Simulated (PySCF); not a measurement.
NICS in isomers of C6H9NS.

Probes without a nucleus sit at each ring's centroid and 1 Å off its mean plane on both sides; NICS is minus the shielding there, NICSzz its component along the normal. Level: GIAO PBE0/pcSseg-1 (PySCF, non-relativistic, gas phase) on the GFN2-xTB geometries, one conformer each. Atom numbers follow the mapped SMILES.

Question: Order these rings by mean NICS(1)zz, lowest (most negative) first (ppm).
A. ring C4–C5–C6 in `[CH3:1][C@@H:2]([SH:3])[C@H:4]1[CH2:5][C@@H:6]1[C:7]#[N:8]`
B. ring C4–C5–C6–C7–S8 in `[CH3:1][N:2]([CH3:3])[c:4]1[cH:5][cH:6][cH:7][s:8]1`
C. ring C4–C5–C6–N7–C8 in `[CH3:1][C:2](=[S:3])[C:4]1=[CH:5][CH2:6][NH:7][CH2:8]1`
D. ring C4–C5–S6–C7–N8 in `[CH3:1][CH:2]([CH3:3])[c:4]1[cH:5][s:6][cH:7][n:8]1`
E. ring C3–C4–C5–S6–C7 in `[CH3:1][NH:2][c:3]1[cH:4][cH:5][s:6][c:7]1[CH3:8]`

Answer: D (-27.8), E (-23.6), B (-22.2), A (-20.9), C (-3.0).

| SMILES | ring | NICS(0) | NICS(1) | NICS(1)zz | HOMA | rms pucker (Å) | ring atoms with four or more neighbours |
| --- | --- | --- | --- | --- | --- | --- | --- |
| CC(C)c1cscn1 | 5-membered ring with N and S; formal bonds all aromatic | -12.5 | -12.0 | -27.8 | 0.79 | 0.00 | 0 |
| CNc1ccsc1C | 5-membered ring with S; formal bonds all aromatic | -12.8 | -10.6 | -23.6 | 0.77 | 0.00 | 0 |
| CN(C)c1cccs1 | 5-membered ring with S; formal bonds all aromatic | -11.9 | -9.9 | -22.2 | 0.74 | 0.00 | 0 |
| C[C@@H](S)[C@H]1C[C@@H]1C#N | 3-membered carbocycle; formal bonds all single | -43.0 | -8.7 | -20.9 | – | 0.00 | 3 |
| CC(=S)C1=CCNC1 | 5-membered ring with N; formal bonds 1 double, 4 single | -2.7 | -2.7 | -3.0 | – | 0.08 | 2 |

NICS(0) gives another order. The isotropic NICS(1) gives the same order. HOMA uses Krygowski's 1993 parameters; it is left out where a ring has a four-coordinate atom, a triple bond, no multiple bond or a kind of bond without parameters. NICS(1) and NICS(1)zz are means over the two faces.

Time and hardware: 5 timed runs behind this (PBE0/pcSseg-1 NMR shielding; inputs of 17 atoms) needed 23 to 54 s of wall time each (median 28 s), on one thread of Arm Neoverse V2 (where recorded). Some hosts were shared with other jobs.
